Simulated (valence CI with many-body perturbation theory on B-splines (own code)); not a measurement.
The numbers below are computed, except where a source is named.
## Level structure of Ac⁸³⁺

Method: valence CI with perturbative core correlation (CI+MBPT): four valence electrons over a frozen Dirac-Fock core [He], a basis of 11 s, 11 p, 10 d, 8 f, 5 g, 2 h functions for each j, with the one-electron correlation potential Σ1 (screened to all orders), the two-electron term Σ2, the three-electron term Σ3, Breit, model QED; selected single and double excitations, second order for the rest, scaled by the run's own slope (own B-spline code, finite nucleus).

The last digits are not significant, and no measured levels were compared; by estimate large intervals hold to a few tenths of a per cent, small ones and those within an open d or f shell to about a per cent. Among the levels kept, up to 1000 cm⁻¹ of a level comes from second order outside the variational space, and about a tenth of that is noise between levels of different J, which matters for small intervals.

Levels 91 to 135 of 162, with energies above the lowest level, (2s^2 2p1/2^2) J=0. "Leading %" is the weight of the configuration and term that name the level; weights of strongly mixed levels are sums over their largest components and can fall short. In the jj column 3d3/2^4 stands for four electrons in 3d with j = 3/2.

```
No.  Configuration  Term  J  E (× 10³ cm⁻¹)  Leading %    Second component      g                    Leading jj
 91      2s 2p2 3p   3D°  3          172000         47  32 % 2s 2p2 3p 3F°  1.156   2s 2p1/2 2p3/2 3p3/2 (97 %)
 92      2s 2p2 3d    3D  3          172050         34   28 % 2s 2p2 3d 3F  1.208   2s 2p1/2 2p3/2 3d3/2 (99 %)
 93      2s 2p2 3d    3D  2          172120         35   17 % 2s 2p2 3d 5P  1.278  2s 2p1/2 2p3/2 3d3/2 (100 %)
 94      2s 2p2 3p   3P°  0          172140         79  20 % 2s 2p2 3p 1S°         2s 2p1/2 2p3/2 3p3/2 (100 %)
 95      2s 2p2 3p   1D°  2          172180         43  20 % 2s 2p2 3p 3D°  1.081   2s 2p1/2 2p3/2 3p3/2 (99 %)
 96      2s 2p2 3p   3S°  1          172200         34  26 % 2s 2p2 3p 3D°  1.367   2s 2p1/2 2p3/2 3p3/2 (99 %)
 97      2s 2p2 3d    3P  1          172220         34   29 % 2s 2p2 3d 5P  1.691  2s 2p1/2 2p3/2 3d3/2 (100 %)
 98      2s 2p2 3p   3P°  1          172260         49  27 % 2s 2p2 3p 1P°  1.163   2s 2p1/2 2p3/2 3p3/2 (98 %)
 99      2s 2p2 3d    3F  2          172720         68    9 % 2s 2p2 3d 3P  0.826   2s 2p1/2 2p3/2 3d3/2 (99 %)
100      2s 2p2 3d    3G  3          172740         48   25 % 2s 2p2 3d 1F  0.872  2s 2p1/2 2p3/2 3d3/2 (100 %)
101      2s 2p2 3d    3D  1          172800         38   23 % 2s 2p2 3d 1P  0.663   2s 2p1/2 2p3/2 3d3/2 (99 %)
102      2s 2p2 3d    3F  2          172970         31   20 % 2s 2p2 3d 1D  0.966   2s 2p1/2 2p3/2 3d3/2 (99 %)
103      2s 2p2 3d    3D  1          172970         49   21 % 2s 2p2 3d 3P  0.895   2s 2p1/2 2p3/2 3d3/2 (99 %)
104      2s 2p2 3d    3P  0          173060         78   21 % 2s 2p2 3d 1S         2s 2p1/2 2p3/2 3d3/2 (100 %)
105      2s 2p2 3d    5D  4          173490         44   37 % 2s 2p2 3d 5F  1.354  2s 2p1/2 2p3/2 3d5/2 (100 %)
106      2s 2p2 3d    3P  2          173750         28   22 % 2s 2p2 3d 3F  1.303   2s 2p1/2 2p3/2 3d5/2 (99 %)
107      2s 2p2 3d    3F  3          173780         39   33 % 2s 2p2 3d 5P  1.296   2s 2p1/2 2p3/2 3d5/2 (99 %)
108      2s 2p2 3d    3G  5          173830         65   35 % 2s 2p2 3d 5F  1.228  2s 2p1/2 2p3/2 3d5/2 (100 %)
109      2s 2p2 3d    3D  1          173970         46   22 % 2s 2p2 3d 3P  1.048   2s 2p1/2 2p3/2 3d5/2 (98 %)
110      2s 2p2 3d    3D  3          174080         58   19 % 2s 2p2 3d 1F  1.234   2s 2p1/2 2p3/2 3d5/2 (99 %)
111      2s 2p2 3d    3F  4          174110         60   20 % 2s 2p2 3d 1G  1.193   2s 2p1/2 2p3/2 3d5/2 (99 %)
112      2s 2p2 3d    1D  2          174170         37   21 % 2s 2p2 3d 3P  1.133   2s 2p1/2 2p3/2 3d5/2 (98 %)
113      2s 2p2 3d    1P  1          174310         41   32 % 2s 2p2 3d 3D  0.962   2s 2p1/2 2p3/2 3d5/2 (97 %)
114      2s 2p2 3d    3P  0          174390         54   42 % 2s 2p2 3d 1S          2s 2p1/2 2p3/2 3d5/2 (98 %)
115      2s 2p2 3d    3D  3          174720         41   24 % 2s 2p2 3d 3F  1.231   2s 2p1/2 2p3/2 3d5/2 (93 %)
116      2s 2p2 3d    3F  4          174770         47   30 % 2s 2p2 3d 3G  1.101  2s 2p1/2 2p3/2 3d5/2 (100 %)
117      2s 2p2 3d    3P  2          174910         51   17 % 2s 2p2 3d 3D  1.224   2s 2p1/2 2p3/2 3d5/2 (97 %)
118      2s 2p2 3d    1F  3          174920         43   33 % 2s 2p2 3d 3F  1.063   2s 2p1/2 2p3/2 3d5/2 (99 %)
119      2s 2p2 3d    3P  1          174930         42   25 % 2s 2p2 3d 3S  1.415   2s 2p1/2 2p3/2 3d5/2 (99 %)
120      2s 2p2 3d    3D  2          174970         42   27 % 2s 2p2 3d 1D  1.100  2s 2p1/2 2p3/2 3d5/2 (100 %)
121         2p3 3p    3P  1          175190         32      26 % 2p3 3p 1P  1.298    2p1/2^2 2p3/2 3p3/2 (95 %)
122         2p3 3p    3D  3          175190         46      21 % 2p3 3p 5P  1.291    2p1/2^2 2p3/2 3p3/2 (91 %)
123         2p3 3p    3P  2          175500         43      16 % 2p3 3p 1D  1.291    2p1/2^2 2p3/2 3p3/2 (95 %)
124         2p3 3p    3P  0          175770         67      31 % 2p3 3p 1S           2p1/2^2 2p3/2 3p3/2 (98 %)
125         2p3 3d   3D°  2          175940         33     19 % 2p3 3d 3F°  1.021    2p1/2^2 2p3/2 3d3/2 (99 %)
126         2p3 3d   3F°  3          176010         27     22 % 2p3 3d 3G°  1.041    2p1/2^2 2p3/2 3d3/2 (99 %)
127         2p3 3d   3D°  1          176060         36     27 % 2p3 3d 3P°  1.044    2p1/2^2 2p3/2 3d3/2 (99 %)
128         2p3 3d   3P°  0          176120         65     23 % 2p3 3d 5D°           2p1/2^2 2p3/2 3d3/2 (99 %)
129      2s2 2p 4s   3P°  0          176570        100                                    2s^2 2p1/2 4s (100 %)
130      2s2 2p 4s   3P°  1          176590         67  33 % 2s2 2p 4s 1P°  1.287         2s^2 2p1/2 4s (100 %)
131      2s2 2p 4p    3D  1          176970         74   22 % 2s2 2p 4p 1P  0.618      2s^2 2p1/2 4p1/2 (100 %)
132      2s2 2p 4p    3P  0          177140         67   33 % 2s2 2p 4p 1S             2s^2 2p1/2 4p1/2 (100 %)
133         2p3 3d   3F°  4          177900         52     23 % 2p3 3d 5D°  1.220    2p1/2^2 2p3/2 3d5/2 (99 %)
134         2p3 3d   3D°  2          178030         33     22 % 2p3 3d 1D°  1.199    2p1/2^2 2p3/2 3d5/2 (99 %)
135         2p3 3d   3D°  3          178180         48     15 % 2p3 3d 1F°  1.200    2p1/2^2 2p3/2 3d5/2 (99 %)
```

Time and hardware: the run behind this took 88 s on one thread of Arm Neoverse V2. The host was shared, so the time is rough.
